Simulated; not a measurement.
Reactions of C2H7ClOSi (`CO[SiH2]CCl`).

Calculated with an electronic-structure code (gas phase, PBE0-D4/def2-TZVP geometries, no zero-point term in ΔE). CCSD(T)/CBS is the MP2 limit (def2-TZVPP, def2-QZVPP) plus CCSD(T) − MP2 in def2-TZVPP, frozen cores. This one scheme is used for every species. DFT in def2-TZVPP. def2 core potentials past Kr. For Br, Sn outer-core shells are correlated without core-valence functions, which leaves a few kJ/mol of doubt a bond. Scalar relativity is left out up to krypton. One conformer a species, not always the lowest.

```tsv
reaction	r2SCAN-D4 (kJ/mol)	PBE-D4 (kJ/mol)	B2PLYP (kJ/mol)	PBE0-D4 (kJ/mol)
`CO[SiH2]CCl` → `CC(O)([SiH3])Cl`	95	85	108	95
`CO[SiH2]CCl` + `[Cl][Sn][Br]` → `ClC[SiH2]Cl` + `C[O][Sn][Br]`	50	44	51	52
`CO[SiH2]CCl` → `CC(Cl)[SiH2]O`	-64	-63	-60	-63
`CO[SiH2]CCl` → `C[Si](C)(O)Cl`	-308	-294	-296	-301
`CO[SiH2]CCl` + `Cl[SiH2]N[SiH2]Cl` → `CN([SiH2]Cl)[SiH2]Cl` + `O[SiH2]CCl`	-17	-19	-14	-19
`CO[SiH2]CCl` + `O[SiH](O)O[Si](O)(F)F` → `CO[SiH2]O[SiH](O)O` + `O[Si](F)(F)CCl`	5	4	5	6
`CO[SiH2]CCl` + CH₃SH → `CO[SiH2]SC` + `CCl`	-78	-78	-74	-77
`CO[SiH2]CCl` → `OC[SiH2]CCl`	107	93	113	100
`CO[SiH2]CCl` + PH₃ → `CO[SiH2]P` + `CCl`	-28	-31	-24	-30
`CO[SiH2]CCl` → `[SiH3]OCCCl`	23	25	20	23
```

Task: Give the CCSD(T)/CBS values in the same order. (An estimate is asked.)

Result: Computed: 103, 49, -66, -301, -20, 6, -74, 109, -23, 21 kJ/mol.

Largest T1 diagnostic: 0.015, for `C[O][Sn][Br]`.

Wall times of runs on species here (3 to 15 atoms): PBE-D4/def2-TZVPP single point (20 runs), 0.4 to 13 s each on 2 to 4 threads, plus one NVIDIA H100 GPU for 4 of the runs; PBE0-D4/def2-TZVP vibrational analysis (15 runs), 7.5 s to 4 min each on 2 to 4 threads, plus one NVIDIA H100 GPU for one of the runs. They ran on various AMD EPYC, Arm Neoverse and Intel Xeon processors (where recorded). Some hosts and some GPUs were shared, and the program was a development build.
